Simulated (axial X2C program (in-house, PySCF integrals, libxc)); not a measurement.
Values are calculated unless marked as measured or tabulated.
**RfN: input and output of an EOM-IP-CCSD run**

Program: an axial X2C code built on PySCF integrals.

Input and command:
```json
{"zs": [104, 7], "q": 0, "bas": ["dyall-acv3z", "dyall-av3z"], "r0": 2.0, "eom": "ip", "rq": -1, "thr": -2.0, "nmax": 95, "grid": [1, 0.96, 1.045, 0.92, 1.09, 1.15]}
```
```bash
python soeom.py task.json out
```

Keys: zs atomic numbers; q charge; bas basis sets; r0 starting distance in Å; eom kind of EOM run; rq charge at which the geometry is sought; thr threshold in hartree for freezing inner shells (an s shell follows its p shell); nmax most natural virtual spinors; grid distances as factors.

Output at R = 1.801 Å (near the PBE0 minimum at charge -1 of the determinant lowest at the starting distance; the state shown can have its own minimum elsewhere), reference RfN⁻:

```
two-component X2C + atomic mean field  HF
basis functions 288  fitting functions 1305  grid points 5074
iter        total energy     max residual
   1     -38682.270352830     2.68e+00
   2     -38682.326024108     1.67e-02
   3     -38682.327185506     1.62e-01
   4     -38682.329037519     4.38e-02
   5     -38682.329269473     9.79e-03
   6     -38682.329378025     1.92e-02
   7     -38682.329400857     1.71e-03
   8     -38682.329407099     3.17e-03
   9     -38682.329408719     1.23e-03
  10     -38682.329408978     4.56e-05
  11     -38682.329409041     2.14e-04
  12     -38682.329409055     7.62e-05
  13     -38682.329409057     2.35e-06
  14     -38682.329409058     1.31e-05
  15     -38682.329409058     4.38e-06
  16     -38682.329409058     6.31e-07
converged
one-electron -52668.81535336  Coulomb 14433.77856663  exact exchange -613.64502981  xc functional 0.00000000  nuclear repulsion 213.90394756  atomic mean-field constant -47.55154008
correlated 18  virtual 362  natural virtual 84  E(MP2) -0.554937118  MP2 remainder -0.078352245
iter   CCSD correlation   residual
   1     -0.421792270   3.04e-01
   2     -0.446712292   1.85e-01
   3     -0.452058222   4.95e-02
   4     -0.452956028   2.61e-02
   5     -0.453294800   1.30e-02
   6     -0.453465059   7.13e-03
   7     -0.453469842   3.96e-03
   8     -0.453490763   2.27e-03
   9     -0.453544783   1.28e-03
  10     -0.453508763   7.32e-04
  11     -0.453528336   3.97e-04
  12     -0.453524125   1.74e-04
  13     -0.453523774   8.97e-05
  14     -0.453522596   5.53e-05
  15     -0.453521956   3.01e-05
  16     -0.453521771   1.55e-05
  17     -0.453521799   9.12e-06
  18     -0.453521718   5.23e-06
  19     -0.453521774   3.36e-06
  20     -0.453521733   2.36e-06
  21     -0.453521729   1.59e-06
(T) -0.026626245  T1 0.0502  D1 0.1285  max T2 0.114
EOM-IP-CCSD roots
2*Omega      energy/Eh   energy/eV  one-particle weight
    1       0.06963643      1.8949      0.925
    1       0.10274969      2.7960      0.911
    1       0.10739682      2.9224      0.942
    1       0.23507088      6.3966      0.001
    3       0.09380717      2.5526      0.909
    3       0.22518204      6.1275      0.000
    3       0.27924886      7.5987      0.000
    5       0.24184123      6.5808      0.000
```
T1 in the output is the amplitude norm over the root of the electron number; divide by √2 for the Lee–Taylor value.

Reference electrons by ω block (each with its −ω partner): 1/2: 31, 3/2: 16, 5/2: 7, 7/2: 2. Root energies count from the CCSD energy of the reference. The reference has large amplitudes (orbital relaxation or multireference character). The reference need not be the lowest state of its species. All roots sought are printed; those with a small one-particle weight need a further excitation, are placed far too high, and may in truth lie low or lowest. Inner shells are frozen, and levels at this size can be off by some tenths of an eV.

The calculation behind this (2 atoms in its input) took 24 s on one thread of Arm Neoverse V1. The host was shared, so the time is rough.
